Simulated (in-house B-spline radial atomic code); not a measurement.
**Neutral livermorium: [Rn] 5f14 6d10 7s2 7p4**

Method: Dirac-Kohn-Sham BLYP, spherical fractional occupations, Fermi nucleus of rms radius 6.12259 fm. Calculated with a B-spline radial code for spherical atoms.

Z_r = [3n² - l(l+1)]/(2<r>); Z_e = n√(-2ε); the last column is Slater's effective charge. Values are occupation-weighted means over j. An effective charge above Z reflects the relativistic contraction of the inner shells.

```
shell  electrons   ε (eV)  <r> (bohr)     Z_r     Z_e  Slater
   1s          2  -210990    0.009154  163.86  124.53  115.70
   2s          2   -43653     0.03748  160.08  113.29  111.85
   2p          6   -33847     0.03808  131.30   99.75  111.85
   3s          2   -11801         0.1  134.96   88.35  104.75
   3p          6  -9148.1      0.1087  114.95   77.79  104.75
   3d         10  -6942.3      0.1037  101.30   67.77   94.85
   4s          2  -3437.6      0.2148  111.74   63.58   88.25
   4p          6  -2564.3        0.24   95.82   54.91   88.25
   4d         10    -1769      0.2532   82.92   45.61   76.85
   4f         14  -1167.1        0.24   75.01   37.05   65.45
   5s          2  -929.17      0.4224   88.78   41.32   58.35
   5p          6  -630.51      0.4854   75.19   34.04   58.35
   5d         10   -346.1      0.5546   62.20   25.22   44.85
   6s          2  -188.13      0.8446   63.93   22.31   26.35
   5f         14  -123.01      0.6432   48.97   15.03   33.45
   6p          6  -102.16       1.036   51.18   16.44   26.35
   6d         10  -25.528       1.417   35.98    8.22   12.85
   7s          2    -20.8       1.973   37.25    8.66    6.95
   7p          4  -6.0823       3.036   23.88    4.68    6.95
```

The least bound orbital is 7p3/2 at -3.959 eV, and it is also the most diffuse (<r> = 3.381 bohr).

Spin-orbit splittings of the orbital energies (j = l + 1/2 above j = l - 1/2 when positive): 2p 13320 eV, 3p 3241 eV, 3d 526.6 eV, 4p 934.5 eV, 4d 144.5 eV, 4f 43.01 eV, 5p 274.8 eV, 5d 37.81 eV, 5f 8.53 eV, 6p 62.73 eV, 6d 5.574 eV, 7p 6.371 eV.

Run time: the run behind this took 3.2 s of wall time on one thread (processor not recorded).
